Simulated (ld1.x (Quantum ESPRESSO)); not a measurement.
# LDA (PZ) RRKJ dataset for actinium (Ac), scalar-relativistic all-electron reference.

The input file (ld1.x (Quantum ESPRESSO) 7.5):

```
&input
   title='Ac', zed=89., rel=1, dft='PZ', iswitch=3,
   config='[Rn] 5f1 6d0 7s2 7p0',
   nld=4, rlderiv=4.55, eminld=-5.0, emaxld=5.0, deld=0.02
 /
 &inputp
   pseudotype=2, tm=.false., rho0=0.005, lloc=1,
   nlcc=.false.,
   file_pseudopw='Ac.UPF', file_wfcaegen='ae.wfc', file_wfcncgen='nc.wfc', file_beta='beta', file_chi='chi'
 /
4
6S  1  0   2.00   0.00  1.60  1.60  0.0
6D  3  2   0.00   0.00  4.20  4.20  0.0
5F  4  3   1.00   0.00  1.35  1.35  0.0
6P  2  1   6.00   0.00  2.05  2.05  0.0
 &test
   configts(1)='5f1 6s2 6p6 6d0 7s2 7p0'
 /
```

Command:

```bash
ld1.x < Ac.in > Ac.out
```

The program printed (shortened: banner, matrices, multipoles, cross overlaps and the repeated all-electron block are left out):

```
Program LD1 v.7.5
     Message from routine scf:
     warning: convergence not achieved
     --------------------------- All-electron run ----------------------------

     Ac
     scalar relativistic calculation

     atomic number is 89.00
     dft =PZ   lsd =0 sic =0 latt =0  beta=0.20 tr2=1.0E-14
     Exchange-correlation= PZ
                           (   1   1   0   0   0   0   0)
     mesh =1289 r(mesh) = 100.62127 a.u. xmin = -7.00 dx = 0.01250
     1 Ry =  13.60569312 eV, c = 137.03599908

     n l     nl                  e(Ry)          e(Ha)          e(eV)
     1 0     1S 1( 2.00)     -7867.5334     -3933.7667   -107043.2446
     2 0     2S 1( 2.00)     -1452.4428      -726.2214    -19761.4908
     2 1     2P 1( 6.00)     -1219.5797      -609.7898    -16593.2269
     3 0     3S 1( 2.00)      -362.1051      -181.0526     -4926.6915
     3 1     3P 1( 6.00)      -296.9325      -148.4662     -4039.9720
     4 0     4S 1( 2.00)       -89.8517       -44.9258     -1222.4942
     4 1     4P 1( 6.00)       -68.5418       -34.2709      -932.5585
     3 2     3D 1(10.00)      -237.5564      -118.7782     -3232.1190
     5 0     5S 1( 2.00)       -19.2452        -9.6226      -261.8438
     5 1     5P 1( 6.00)       -12.7971        -6.3986      -174.1139
     4 2     4D 1(10.00)       -46.1548       -23.0774      -627.9683
     6 0     6S 1( 2.00)        -2.9897        -1.4949       -40.6771
     5 2     5D 1(10.00)        -5.8291        -2.9145       -79.3089
     4 3     4F 1(14.00)       -22.0506       -11.0253      -300.0143
     6 1     6P 1( 6.00)        -1.5038        -0.7519       -20.4606
     5 3     5F 1( 1.00)        -0.0168        -0.0084        -0.2282
     6 2     6D 1( 0.00)        -0.2301        -0.1150        -3.1304
     7 0     7S 1( 2.00)        -0.3619        -0.1810        -4.9243
     7 1     7P 1( 0.00)        -0.1496        -0.0748        -2.0351

     final scf error:  3.5E-02 reached in 201 iterations

     Etot =  -51399.201208 Ry,  -25699.600604 Ha, -699321.758404 eV

     Ekin =   59670.234939 Ry,   29835.117469 Ha,  811854.905155 eV
     Encl = -129498.648814 Ry,  -64749.324407 Ha,-1761918.875610 eV
     Eh   =   19293.284805 Ry,    9646.642402 Ha,  262498.512387 eV
     Exc  =    -864.072137 Ry,    -432.036069 Ha,  -11756.300336 eV

     normalization and overlap integrals

     s(1S/1S) =  1.000000  <r> =   0.0143  <r2> =    0.0003  r(max) =   0.0086
     s(2S/2S) =  1.000000  <r> =   0.0602  <r2> =    0.0043  r(max) =   0.0510
     s(2P/2P) =  1.000000  <r> =   0.0556  <r2> =    0.0038  r(max) =   0.0428
     s(3S/3S) =  1.000000  <r> =   0.1553  <r2> =    0.0276  r(max) =   0.1439
     s(3P/3P) =  1.000000  <r> =   0.1588  <r2> =    0.0293  r(max) =   0.1457
     s(4S/4S) =  1.000000  <r> =   0.3378  <r2> =    0.1288  r(max) =   0.3203
     s(4P/4P) =  1.000000  <r> =   0.3628  <r2> =    0.1494  r(max) =   0.3409
     s(3D/3D) =  1.000000  <r> =   0.1443  <r2> =    0.0243  r(max) =   0.1193
     s(5S/5S) =  1.000000  <r> =   0.7136  <r2> =    0.5693  r(max) =   0.6696
     s(5P/5P) =  1.000000  <r> =   0.8050  <r2> =    0.7276  r(max) =   0.7493
     s(4D/4D) =  1.000000  <r> =   0.3776  <r2> =    0.1641  r(max) =   0.3452
     s(6S/6S) =  1.000000  <r> =   1.6070  <r2> =    2.8871  r(max) =   1.4716
     s(5D/5D) =  1.000000  <r> =   0.9632  <r2> =    1.0557  r(max) =   0.8597
     s(4F/4F) =  1.000000  <r> =   0.3788  <r2> =    0.1688  r(max) =   0.3009
     s(6P/6P) =  1.000000  <r> =   1.9978  <r2> =    4.5006  r(max) =   1.7531
     s(5F/5F) =  1.000056  <r> =   2.8639  <r2> =   14.2047  r(max) =   1.2826
     s(6D/6D) =  1.000000  <r> =   3.5933  <r2> =   15.3079  r(max) =   2.7152
     s(7S/7S) =  1.000000  <r> =   4.3043  <r2> =   20.8446  r(max) =   3.7579
     s(7P/7P) =  1.000000  <r> =   6.0466  <r2> =   41.3950  r(max) =   5.2011

     ------------------------ End of All-electron run ------------------------

     --------------------- Generating NC pseudopotential ---------------------

      Generating local pot.: lloc=1, matching radius rcloc =   2.0500

      Wfc   6S  rcut= 1.586  Estimated cut-off energy=       18.50 Ry
      Using 4 Bessel functions for this wfc, rho(0) = 0.005
      This function has    0 nodes for 0 < r <    1.586

      Wfc   6D  rcut= 4.205  Estimated cut-off energy=       13.25 Ry
      This function has    0 nodes for 0 < r <    4.205

      Wfc   5F  rcut= 1.365  Estimated cut-off energy=      156.42 Ry
      This function has    0 nodes for 0 < r <    1.365

     ------------------- End of pseudopotential generation -------------------

     Message from routine scf:
     warning: convergence not achieved
     Computing logarithmic derivative in   4.56142
     Message from routine compute phi:
     negative determinant

      ld=  -0.108266 f2ae -0.135068 faenor  0.485750

       Warning: n=3, l=1 expected 1 nodes, found 0
       Setting wfc to zero for this iteration
       (This warning will only be printed once per wavefunction)

     Computing logarithmic derivative in   4.56142
     Computing the partial wave expansion
     R is outside the sphere for l=    0 j= 0.00
       no projector for channel:   1
     R is outside the sphere for l=    2 j= 0.00
     R is outside the sphere for l=    3 j= 0.00

     ---------------------- Testing the pseudopotential ----------------------

     Ac
     scalar relativistic calculation

     atomic number is 89.00   valence charge is 11.00
     dft =PZ   lsd =0 sic =0 latt =0  beta=0.20 tr2=1.0E-14
     mesh =1289 r(mesh) = 100.62127 xmin = -7.00 dx = 0.01250

     n l     nl             e AE (Ry)        e PS (Ry)    De AE-PS (Ry)
     4 3     5F   1( 1.00)       -0.01677       -0.01673       -0.00004
     1 0     6S   1( 2.00)       -2.98971       -2.98971        0.00000
     2 1     6P   1( 6.00)       -1.50383       -1.50383        0.00001
     3 2     6D   1( 0.00)       -0.23008       -0.23008        0.00000
     2 0     7S   1( 2.00)       -0.36193       -0.36565        0.00372
     3 1     7P   1( 0.00)       -0.14958       -0.14958        0.00000

     eps = 4.5E-15  iter = 25

     Etot =  -51399.201208 Ry,  -25699.600604 Ha, -699321.758404 eV
     Etotps =   -60.559352 Ry,     -30.279676 Ha,    -823.951954 eV

     Ekin =      18.347312 Ry,       9.173656 Ha,     249.627897 eV
     Encl =    -112.761219 Ry,     -56.380610 Ha,   -1534.194543 eV
     Ehrt =      47.180217 Ry,      23.590109 Ha,     641.919554 eV
     Ecxc =      -7.742980 Ry,      -3.871490 Ha,    -105.348616 eV
     Epseu=      -5.582681 Ry,      -2.791341 Ha,     -75.956247 eV

     ---------------------- End of pseudopotential test ----------------------
```

Generation and configuration tests took about 8.5 s on one core of a shared server CPU.

Transferability test of the new file with ld1.x, input:

```
&input
   title='Ac', zed=89., rel=1, dft='PZ', iswitch=2,
   config='[Rn] 5f1 6d0 7s2 7p0'
 /
 &test
   file_pseudo='Ac.UPF', nconf=10,
   configts(1)='5f1 6s2 6p6 6d0 7s2 7p0',
   configts(2)='5f0 6s2 6p6 6d1 7s2 7p0',
   configts(3)='5f0 6s2 6p6 6d1 7s1 7p0',
   configts(4)='5f0 6s2 6p6 6d1 7s0 7p0',
   configts(5)='5f0 6s2 6p6 6d1 7s0 7p2',
   configts(6)='5f0 6s2 6p6 6d1 7s0 7p1',
   configts(7)='5f1 6s2 6p6 6d0 7s1 7p0',
   configts(8)='5f0 6s1 6p6 6d1 7s2 7p0',
   configts(9)='5f1 6s2 6p6 6d0 7s2 7p0', lsdts(9)=1,
   configts(10)='5f0 6s2 6p6 6d1 7s2 7p0', lsdts(10)=1
 /
```

```bash
ld1.x < Ac.test.in > Ac.test.out
```

Pseudopotential blocks of its output, shortened (energy terms left out; the distinct warnings before each block abridged to one line each):

```
     Warning: convergence not achieved
     Warning: n=1, l=0 expected 0 nodes, found *
     Warning: n=2, l=0 expected 1 nodes, found *
     Warning: n=2, l=1 expected 0 nodes, found *
     ---------------------- Testing the pseudopotential ----------------------

     n l     nl             e AE (Ry)        e PS (Ry)    De AE-PS (Ry)
     4 3     5F   1( 1.00)        0.00000        0.00000        0.00000
     1 0     6S   1( 2.00)       -2.98438       -2.98438        0.00000
     2 1     6P   1( 6.00)       -1.49909       -1.49909        0.00000
     3 2     6D   1( 0.00)       -0.22687       -0.22687        0.00000
     2 0     7S   1( 2.00)       -0.35920       -0.35920        0.00000
     3 1     7P   1( 0.00)       -0.14757       -0.14757        0.00000

     eps =     NaN  iter =201

     Etot =  -51302.014423 Ry,  -25651.007212 Ha, -697999.464837 eV
     Etotps =   -15.681729 Ry,      -7.840864 Ha,    -213.360791 eV

     ---------------------- End of pseudopotential test ----------------------

          ---------------------- Testing the pseudopotential ----------------------

     n l     nl             e AE (Ry)        e PS (Ry)    De AE-PS (Ry)
     4 3     5F   1( 0.00)       -0.00852       -0.01107        0.00255
     1 0     6S   1( 2.00)       -3.00040       -3.11196        0.11156  !
     2 1     6P   1( 6.00)       -1.48823       -1.59199        0.10376  !
     3 2     6D   1( 1.00)       -0.17477       -0.25462        0.07985  !
     2 0     7S   1( 2.00)       -0.30063       -0.37769        0.07706  !
     3 1     7P   1( 0.00)       -0.09202       -0.09202        0.00000

     eps = 4.5E-15  iter = 16

     Etot =  -51381.641982 Ry,  -25690.820991 Ha, -699082.852966 eV
     Etotps =   -60.743729 Ry,     -30.371864 Ha,    -826.460533 eV
     dEtot_ae =     -79.627559 Ry
     dEtot_ps =     -45.062000 Ry,   Delta E=     -34.565559 Ry

     ---------------------- End of pseudopotential test ----------------------

          ---------------------- Testing the pseudopotential ----------------------

     n l     nl             e AE (Ry)        e PS (Ry)    De AE-PS (Ry)
     4 3     5F   1( 0.00)       -0.42714       -0.55027        0.12313  !
     1 0     6S   1( 2.00)       -3.43027       -3.56140        0.13113  !
     2 1     6P   1( 6.00)       -1.91477       -2.03698        0.12220  !
     3 2     6D   1( 1.00)       -0.56182       -0.65766        0.09584  !
     2 0     7S   1( 1.00)       -0.65621       -0.74765        0.09145  !
     3 1     7P   1( 0.00)       -0.38850       -0.38850        0.00000

     eps = 4.8E-15  iter = 10

     Etot =  -51381.167268 Ry,  -25690.583634 Ha, -699076.394155 eV
     Etotps =   -60.184358 Ry,     -30.092179 Ha,    -818.849911 eV
     dEtot_ae =     -79.152845 Ry
     dEtot_ps =     -44.502629 Ry,   Delta E=     -34.650215 Ry

     ---------------------- End of pseudopotential test ----------------------

          ---------------------- Testing the pseudopotential ----------------------

     n l     nl             e AE (Ry)        e PS (Ry)    De AE-PS (Ry)
     4 3     5F   1( 0.00)       -0.90958       -1.04977        0.14018  !
     1 0     6S   1( 2.00)       -3.92528       -4.07288        0.14760  !
     2 1     6P   1( 6.00)       -2.40249       -2.53988        0.13739  !
     3 2     6D   1( 1.00)       -0.99674       -1.10521        0.10848  !
     2 0     7S   1( 0.00)       -1.04042       -1.14479        0.10437  !
     3 1     7P   1( 0.00)       -0.71172       -0.71172        0.00000

     eps = 2.6E-16  iter = 12

     Etot =  -51380.320055 Ry,  -25690.160028 Ha, -699064.867234 eV
     Etotps =   -59.239070 Ry,     -29.619535 Ha,    -805.988614 eV
     dEtot_ae =     -78.305632 Ry
     dEtot_ps =     -43.557342 Ry,   Delta E=     -34.748290 Ry

     ---------------------- End of pseudopotential test ----------------------

          BEWARE! Errors in PS-KS equations
     ---------------------- Testing the pseudopotential ----------------------

     n l     nl             e AE (Ry)        e PS (Ry)    De AE-PS (Ry)
     4 3     5F   1( 0.00)       -0.17947       -0.17947        0.00000
     1 0     6S   1( 2.00)       -3.18525       -4.74450        1.55926  !
     2 1     6P   1( 6.00)       -1.66716       -3.18876        1.52160  !
     3 2     6D   1( 1.00)       -0.30881       -0.52189        0.21308  !
     2 0     7S   1( 0.00)       -0.40662       -0.47022        0.06360  !
     3 1     7P   1( 2.00)       -0.17018       -0.17018        0.00000

     eps = 5.8E-15  iter = 20

     Etot =  -51381.197800 Ry,  -25690.598900 Ha, -699076.809557 eV
     Etotps =   -58.720947 Ry,     -29.360474 Ha,    -798.939191 eV
     dEtot_ae =     -79.183376 Ry
     dEtot_ps =     -43.039219 Ry,   Delta E=     -36.144158 Ry

     ---------------------- End of pseudopotential test ----------------------

          BEWARE! Errors in PS-KS equations
     ---------------------- Testing the pseudopotential ----------------------

     n l     nl             e AE (Ry)        e PS (Ry)    De AE-PS (Ry)
     4 3     5F   1( 0.00)       -0.51362       -0.51362        0.00000
     1 0     6S   1( 2.00)       -3.52282       -4.07288        0.55006  !
     2 1     6P   1( 6.00)       -2.00346       -2.53988        0.53642  !
     3 2     6D   1( 1.00)       -0.62920       -1.10521        0.47602  !
     2 0     7S   1( 0.00)       -0.70981       -0.49460       -0.21521  !
     3 1     7P   1( 1.00)       -0.43664       -0.43664        0.00000

     eps = 1.1E-15  iter = 19

     Etot =  -51380.897461 Ry,  -25690.448731 Ha, -699072.723244 eV
     Etotps =   -59.675712 Ry,     -29.837856 Ha,    -811.929424 eV
     dEtot_ae =     -78.883038 Ry
     dEtot_ps =     -43.993983 Ry,   Delta E=     -34.889055 Ry

     ---------------------- End of pseudopotential test ----------------------

          ---------------------- Testing the pseudopotential ----------------------

     n l     nl             e AE (Ry)        e PS (Ry)    De AE-PS (Ry)
     4 3     5F   1( 1.00)       -0.29220       -0.40121        0.10900  !
     1 0     6S   1( 2.00)       -3.27102       -3.38868        0.11766  !
     2 1     6P   1( 6.00)       -1.79340       -1.90492        0.11152  !
     3 2     6D   1( 0.00)       -0.50764       -0.59909        0.09145  !
     2 0     7S   1( 1.00)       -0.62266       -0.70809        0.08542  !
     3 1     7P   1( 0.00)       -0.37114       -0.37114        0.00000

     eps = 9.3E-16  iter = 11

     Etot =  -51380.991050 Ry,  -25690.495525 Ha, -699073.996581 eV
     Etotps =   -60.028662 Ry,     -30.014331 Ha,    -816.731551 eV
     dEtot_ae =     -78.976626 Ry
     dEtot_ps =     -44.346933 Ry,   Delta E=     -34.629694 Ry

     ---------------------- End of pseudopotential test ----------------------

          ---------------------- Testing the pseudopotential ----------------------

     n l     nl             e AE (Ry)        e PS (Ry)    De AE-PS (Ry)
     4 3     5F   1( 0.00)       -0.72446       -0.84224        0.11778  !
     1 0     6S   1( 1.00)       -3.75047       -3.87063        0.12016  !
     2 1     6P   1( 6.00)       -2.17601       -2.29154        0.11553  !
     3 2     6D   1( 1.00)       -0.70256       -0.79432        0.09175  !
     2 0     7S   1( 2.00)       -0.74278       -0.83780        0.09502  !
     3 1     7P   1( 0.00)       -0.43872       -0.43872        0.00000

     eps = 9.6E-15  iter = 10

     Etot =  -51378.277756 Ry,  -25689.138878 Ha, -699037.080341 eV
     Etotps =   -57.260335 Ry,     -28.630167 Ha,    -779.066545 eV
     dEtot_ae =     -76.263333 Ry
     dEtot_ps =     -41.578606 Ry,   Delta E=     -34.684727 Ry

     ---------------------- End of pseudopotential test ----------------------

          ---------------------- Testing the pseudopotential ----------------------

     n l     nl             e AE (Ry)        e PS (Ry)    De AE-PS (Ry)
     4 3     5F   1( 1.00)       -0.04040       -0.02403       -0.01637  !
     1 0     6S   1( 1.00)       -3.01719       -2.99746       -0.01973  !
     2 1     6P   1( 3.00)       -1.53013       -1.50747       -0.02266  !
     3 2     6D   1( 0.00)       -0.25064       -0.23018       -0.02047  !
     2 0     7S   1( 1.00)       -0.37989       -0.36619       -0.01369  !
     3 1     7P   1( 0.00)       -0.16295       -0.16295        0.00000
     4 3     5F   2( 0.00)       -0.02454       -0.00736       -0.01718  !
     1 0     6S   2( 1.00)       -2.99630       -2.94867       -0.04763  !
     2 1     6P   2( 3.00)       -1.51119       -1.47217       -0.03902  !
     3 2     6D   2( 0.00)       -0.23950       -0.21445       -0.02505  !
     2 0     7S   2( 1.00)       -0.37185       -0.35285       -0.01900  !
     3 1     7P   2( 0.00)       -0.15847       -0.15847        0.00000

     eps = 9.2E-15  iter = 20

     Etot =  -51404.978843 Ry,  -25702.489422 Ha, -699400.367137 eV
     Etotps =   -60.569430 Ry,     -30.284715 Ha,    -824.089077 eV
     dEtot_ae =    -102.964420 Ry
     dEtot_ps =     -44.887701 Ry,   Delta E=     -58.076719 Ry

     ---------------------- End of pseudopotential test ----------------------

          ---------------------- Testing the pseudopotential ----------------------

     n l     nl             e AE (Ry)        e PS (Ry)    De AE-PS (Ry)
     4 3     5F   1( 0.00)       -0.01374       -0.01786        0.00412
     1 0     6S   1( 1.00)       -3.00353       -3.11689        0.11336  !
     2 1     6P   1( 3.00)       -1.49524       -1.60034        0.10511  !
     3 2     6D   1( 1.00)       -0.18544       -0.26624        0.08080  !
     2 0     7S   1( 1.00)       -0.31005       -0.38767        0.07762  !
     3 1     7P   1( 0.00)       -0.09665       -0.09665        0.00000
     4 3     5F   2( 0.00)        0.00043        0.00056       -0.00013
     1 0     6S   2( 1.00)       -2.99331       -3.10335        0.11004  !
     2 1     6P   2( 3.00)       -1.47725       -1.57990        0.10265  !
     3 2     6D   2( 0.00)       -0.16079       -0.20903        0.04824  !
     2 0     7S   2( 1.00)       -0.28845       -0.36503        0.07658  !
     3 1     7P   2( 0.00)       -0.08582       -0.08582        0.00000

     eps = 1.6E-15  iter = 16

     Etot =  -51381.648124 Ry,  -25690.824062 Ha, -699082.936530 eV
     Etotps =   -60.750327 Ry,     -30.375163 Ha,    -826.550304 eV
     dEtot_ae =     -79.633701 Ry
     dEtot_ps =     -45.068598 Ry,   Delta E=     -34.565103 Ry

     ---------------------- End of pseudopotential test ----------------------
```
